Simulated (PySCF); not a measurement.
## Radial density of Es²⁺ (einsteinium, charge +2)

HSE06, [Rn] 5f10 7s1, 7s spin antiparallel (an excited configuration). Computed with PySCF 2.14 in cc-pVDZ-X2C (9s8p6d4f1g, 100 functions), with the spin-free X2C one-electron Hamiltonian (Gaussian nucleus).

```json
{"r (bohr)": "0.0111", "4πr²ρ (e/bohr)": "137.0", "4πr²(ρα − ρβ)": "0.0011"}
{"r (bohr)": "0.0186", "4πr²ρ (e/bohr)": "133.6", "4πr²(ρα − ρβ)": "0.0022"}
{"r (bohr)": "0.0313", "4πr²ρ (e/bohr)": "191.8", "4πr²(ρα − ρβ)": "-0.0022"}
{"r (bohr)": "0.0526", "4πr²ρ (e/bohr)": "171.8", "4πr²(ρα − ρβ)": "0.0081"}
{"r (bohr)": "0.0885", "4πr²ρ (e/bohr)": "179.7", "4πr²(ρα − ρβ)": "0.1401"}
{"r (bohr)": "0.149", "4πr²ρ (e/bohr)": "148.2", "4πr²(ρα − ρβ)": "0.8202"}
{"r (bohr)": "0.251", "4πr²ρ (e/bohr)": "144.0", "4πr²(ρα − ρβ)": "0.9711"}
{"r (bohr)": "0.421", "4πr²ρ (e/bohr)": "63.95", "4πr²(ρα − ρβ)": "0.1370"}
{"r (bohr)": "0.709", "4πr²ρ (e/bohr)": "45.00", "4πr²(ρα − ρβ)": "3.9221"}
{"r (bohr)": "1.19", "4πr²ρ (e/bohr)": "18.24", "4πr²(ρα − ρβ)": "2.9909"}
{"r (bohr)": "2.01", "4πr²ρ (e/bohr)": "4.368", "4πr²(ρα − ρβ)": "0.2609"}
{"r (bohr)": "3.37", "4πr²ρ (e/bohr)": "0.5054", "4πr²(ρα − ρβ)": "-0.3700"}
{"r (bohr)": "5.67", "4πr²ρ (e/bohr)": "0.04819", "4πr²(ρα − ρβ)": "-0.0478"}
{"r (bohr)": "9.54", "4πr²ρ (e/bohr)": "0.0005359", "4πr²(ρα − ρβ)": "-0.0005"}
```

Densities and radii are taken from the X2C orbitals without a picture-change correction, which distorts them close to the nucleus.

⟨L²⟩ = 34.01 against 42 for a pure I term, so this real determinant mixes terms. Spin-orbit coupling, absent here, splits the open shell strongly. With the s spin flipped the determinant is a mixture of two multiplicities, not a spectroscopic state.
